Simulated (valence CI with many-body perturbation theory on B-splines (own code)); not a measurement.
## Questions on Fl CI

Computed by valence CI with perturbative core correlation (CI+MBPT): four valence electrons over a frozen Dirac-Fock core [Ne], radial functions for each j: 11 s, 11 p, 10 d, 8 f, 5 g, 2 h, with the one-electron correlation potential Σ1, the two-electron term Σ2, the three-electron term Σ3, Breit, model QED; selected CI, second order for the rest, scaled by the run's own slope (own B-spline code, finite nucleus).

No measured spectrum was set against this ion. As an estimate, large intervals hold to a few tenths of a per cent, small ones and those within an open d or f shell to about a per cent. Among the levels kept, up to 1000 cm⁻¹ of a level comes from second order outside the variational space, and about a tenth of that is noise between levels of different J, which matters for small intervals. The start configuration was taken from a lighter ion of the sequence.

Levels are named by their leading jj configuration (3d3/2^4 stands for four electrons in 3d with j = 3/2), which in mixed levels can hold well under half, so a name can repeat and another be missing.

Rates and lifetimes use the calculated energies. Strong lines usually hold to 10 to 20 %, long lifetimes can be off by a factor of two.

(1) What is the ground level?

(2) Name the longest-lived excited levels whose lifetime is computed, and their main decay.

(3) What is the ionisation energy?

(4) Where does the other parity begin?

(5) How well does LS coupling describe the low levels?

(6) Among levels below 11521 eV, which E1 lines absorb most strongly from the ground level?

Results:

(1) (3s^2 3p1/2^2) J=0, composition 67 % 3s²3p² ³P + 33 % 3s²3p² ¹S.

(2) (3s^2 3p1/2 3p3/2) J=2 at 3321 eV lives 34.5 ps, mostly by E2 to (3s^2 3p1/2^2) J=0; (3s^2 3p1/2 3d3/2) J=2 at 3689 eV lives 30.5 ps, mostly by E1 to (3s^2 3p1/2 3p3/2) J=2; (3s 3p1/2 3p3/2 3d5/2) J=5 at 7928 eV lives 12.8 ps, mostly by E1 to (3s^2 3p3/2 3d5/2) J=4.

(3) 20344 eV.

(4) At (3s 3p1/2^2 3p3/2) J=2, 3642 eV.

(5) Among the lowest 20 levels the leading LS term, summed over configurations, holds 58 % on average. For single configurations the figures are 54 % in LS and 92 % in jj coupling. Terms mix most in the J = 2 level at 4679 eV, where the leading one holds 27 %.

(6) to (3s^2 3p1/2 3d3/2) J=1 at 0.3275 nm, f = 1.97; to (3s 3p1/2^2 4p1/2) J=1 at 0.1248 nm, f = 0.287; to (3s^2 3p1/2 4d3/2) J=1 at 0.1116 nm, f = 0.257.

Run time: the run behind this needed 1.9 min on one thread of Arm Neoverse V2. The host was shared with other jobs.
